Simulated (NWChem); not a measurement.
System: AlH₁₂O₆ (charge +3); SMILES of its parts O.O.O.O.O.O.[Al+3]

Parts of the log:

```
             Northwest Computational Chemistry Package (NWChem) 7.3.0
             --------------------------------------------------------

                             Geometry "geometry" -> ""
                             -------------------------

 Output coordinates in angstroms (scale by  1.889725989 to convert to a.u.)

  No.       Tag          Charge          X              Y              Z
 ---- ---------------- ---------- -------------- -------------- --------------
    1 Al                  13.0000     0.00008500     0.00019900    -0.00002600
    2 O                    8.0000     1.24103100    -0.69112100    -1.30337800
    3 H                    1.0000     1.95157700    -0.19478500    -1.75504800
    4 H                    1.0000     1.28160900    -1.60699900    -1.64227200
    5 O                    8.0000    -1.24098000     0.69122200     1.30337700
    6 H                    1.0000    -1.28221600     1.60714600     1.64207000
    7 H                    1.0000    -1.95108300     0.19444900     1.75526700
    8 O                    8.0000    -1.22662000     0.46363200    -1.41370200
    9 H                    1.0000    -1.09301300     0.32688700    -2.37223000
   10 H                    1.0000    -2.10430600     0.88120900    -1.31123000
   11 O                    8.0000    -0.81945700    -1.73865800     0.13944600
   12 H                    1.0000    -0.56870600    -2.45427600     0.75608500
   13 H                    1.0000    -1.56563900    -2.07759200    -0.39328600
   14 O                    8.0000     0.81962800     1.73899500    -0.13950300
   15 H                    1.0000     0.56838300     2.45491400    -0.75557800
   16 H                    1.0000     1.56637000     2.07756500     0.39267200
   17 O                    8.0000     1.22689300    -0.46294400     1.41365900
   18 H                    1.0000     2.10400500    -0.88176900     1.31133900
   19 H                    1.0000     1.09411600    -0.32426600     2.37202500

 Effective nuclear repulsion energy (a.u.)     514.9251840741

                                 NWChem DFT Module
                                 -----------------

 Summary of "ao basis" -> "ao basis" (spherical)
 ------------------------------------------------------------------------------
       Tag                 Description            Shells   Functions and Types
 ---------------- ------------------------------  ------  ---------------------
 Al                         def2-svp                 8       18   4s3p1d
 O                          def2-svp                 6       14   3s2p1d
 H                          def2-svp                 3        5   2s1p

            General Information
            -------------------
          SCF calculation type: DFT
          Wavefunction type:  closed shell.
          No. of atoms     :    19
          No. of electrons :    70
           Alpha electrons :    35
            Beta electrons :    35
          Charge           :     3
          Spin multiplicity:     1
          Use of symmetry is: off; symmetry adaption is: off
          Maximum number of iterations: 150
          AO basis - number of functions:   162
                     number of shells:    80
          Convergence on energy requested:  1.00D-06
          Convergence on density requested:  1.00D-05
          Convergence on gradient requested:  5.00D-04

[...]

                     NWChem Electrostatic Potential Fit Module
                     -----------------------------------------

 Atom parameters

 Number of atoms is                                   19
 Number of basis functions is                        162

 Grid parameters

 Maximum number of grid points is                  61084
 Number of grid points is                          61083
 Grid range                                     0.300000 nm
 Grid spacing                                   0.020000 nm
 Probe radius                                   0.070000 nm
 Atom radius factor                             1.000000

 Atomic radii

    1    0.100000
    8    0.136000
   13    0.195000
 FASTESP  F
  using M.O. file = ./job.movecs

    Atom              Coordinates                           Charge

                                                  ESP

    1 Al    0.000009    0.000020   -0.000003    1.835738
    2 O     0.124103   -0.069112   -0.130338   -0.869345
    3 H     0.195158   -0.019479   -0.175505    0.531336
    4 H     0.128161   -0.160700   -0.164227    0.531276
    5 O    -0.124098    0.069122    0.130338   -0.864788
    6 H    -0.128222    0.160715    0.164207    0.529803
    7 H    -0.195108    0.019445    0.175527    0.529917
    8 O    -0.122662    0.046363   -0.141370   -0.869438
    9 H    -0.109301    0.032689   -0.237223    0.531989
   10 H    -0.210431    0.088121   -0.131123    0.530706
   11 O    -0.081946   -0.173866    0.013945   -0.867794
   12 H    -0.056871   -0.245428    0.075609    0.530793
   13 H    -0.156564   -0.207759   -0.039329    0.531226
   14 O     0.081963    0.173900   -0.013950   -0.865670
   15 H     0.056838    0.245491   -0.075558    0.530210
   16 H     0.156637    0.207757    0.039267    0.530082
   17 O     0.122689   -0.046294    0.141366   -0.866792
   18 H     0.210401   -0.088177    0.131134    0.530710
   19 H     0.109412   -0.032427    0.237203    0.530040
                                            ------------
                                                3.000000

 Dipole moment                                  0.009045

 Quadrupole moment Qxx                          0.007209
                   Qyy                         -0.020212
                   Qzz                          0.013003

 RMS deviation kJ/mol                           0.018363

 RRMS %                                         0.446542
```

Level: B3LYP/def2-SVP. Coordinates come from a PBE0/def2-SVP optimisation. Not confirmed as a minimum by frequencies.

Problem. Reconstruct the input file.

Solution. One answer among several that fit: the input that was run:
```
start job
memory heap 200 mb stack 900 mb global 1100 mb
charge 3
geometry units angstroms noautosym nocenter noautoz
  Al     0.000085     0.000199    -0.000026
  O      1.241031    -0.691121    -1.303378
  H      1.951577    -0.194785    -1.755048
  H      1.281609    -1.606999    -1.642272
  O     -1.240980     0.691222     1.303377
  H     -1.282216     1.607146     1.642070
  H     -1.951083     0.194449     1.755267
  O     -1.226620     0.463632    -1.413702
  H     -1.093013     0.326887    -2.372230
  H     -2.104306     0.881209    -1.311230
  O     -0.819457    -1.738658     0.139446
  H     -0.568706    -2.454276     0.756085
  H     -1.565639    -2.077592    -0.393286
  O      0.819628     1.738995    -0.139503
  H      0.568383     2.454914    -0.755578
  H      1.566370     2.077565     0.392672
  O      1.226893    -0.462944     1.413659
  H      2.104005    -0.881769     1.311339
  H      1.094116    -0.324266     2.372025
end
basis spherical
  Al library def2-svp
  O library def2-svp
  H library def2-svp
end
dft
  xc b3lyp
  iterations 150
  mulliken
end
task dft energy
esp
  recalculate
  probe 0.07
  range 0.3
  factor 1.0
  spacing 0.02
end
task esp
```
